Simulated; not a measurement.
Reactions of C3H8BNO (`CN=C(C)BO`).

Program: an electronic-structure code. Geometries: PBE0-D4/def2-TZVP. ΔE: electronic, gas phase. CBS: MP2 limit from def2 TZ/QZ plus the TZ coupled-cluster correction, frozen cores. This one scheme is used for every species. Double bonds are as drawn, so ΔE can hold a change between cis and trans. DFT in def2-TZVPP. Elements past krypton have def2 core potentials. For Ga, Sn outer-core shells are correlated without core-valence functions, which leaves a few kJ/mol of doubt a bond. Scalar relativity is left out up to krypton. Each species was taken in one conformer, which may not be the lowest.

```
                                                                  reaction  PBE-D4 (kcal/mol)  B2PLYP (kcal/mol)  ωB97M-V (kcal/mol)
                               `C/N=C(\C)BO` + `OCO` → `OBOCO` + `C/C=N/C`              -30.4              -33.1               -31.9
`C/N=C(\C)BO` + `[NH2][Ga]([Cl])[Cl]` → `C[NH][Ga]([Cl])[Cl]` + `CC(=N)BO`                4.0                3.7                 4.0
                             `C/N=C(\C)BO` + `N#CO` → `N#COBO` + `C/C=N/C`              -29.6              -32.9               -31.1
                                     `C/N=C(\C)BO` + H₂ → `BO` + `C/C=N/C`               -4.0               -7.0                -5.2
                       `C/N=C(\C)BO` + `N[SiH3]` → `OBN[SiH3]` + `C/C=N/C`              -28.7              -30.3               -29.5
                               `C/N=C(\C)BO` + CH₃NH₂ → `CNBO` + `C/C=N/C`              -30.4              -31.7               -30.7
                               `C/N=C(\C)BO` + `CCO` → `CCOBO` + `C/C=N/C`              -33.8              -36.5               -35.1
                           `C/N=C(\C)BO` + SiH₄ → `C/N=C(\C)[SiH3]` + `BO`                6.4                6.5                 6.4
         `C/N=C(\C)BO` + `B[CH2][SnH3]` → `B[CH2][SnH2][CH3]` + `CC(=N)BO`              -10.8              -12.1               -11.8
```

(1) Give the CCSD(T)/CBS values in the same order. (Best estimate.)

Largest T1 diagnostic: 0.015, for `N#COBO`.

## Answers

(1) Computed: -31.1, 3.7, -30.8, -4.8, -29.1, -29.8, -34.4, 6.1, -13.7 kcal/mol.

Wall times of runs on species here (2 to 14 atoms): PBE-D4/def2-TZVPP single point (21 runs), 0.1 to 5.5 s each; PBE0-D4/def2-TZVPP single point (21 runs), 0.05 to 5.5 s each; B97M-V/def2-TZVPP single point (15 runs), 0.15 to 12 s each; PBE0-D4/def2-TZVP relaxation (21 runs), 0.15 s to 2.1 min each; CCSD(T)/def2-TZVPP single point (21 runs), 0.1 s to 11 min each; PBE0-D4/def2-TZVP vibrational analysis (15 runs), 0.15 s to 4 min each. They ran on 2 to 4 threads of various AMD EPYC, Arm Neoverse and Intel Xeon processors (where recorded). Some hosts were shared, so the times are rough. The program was a development build.
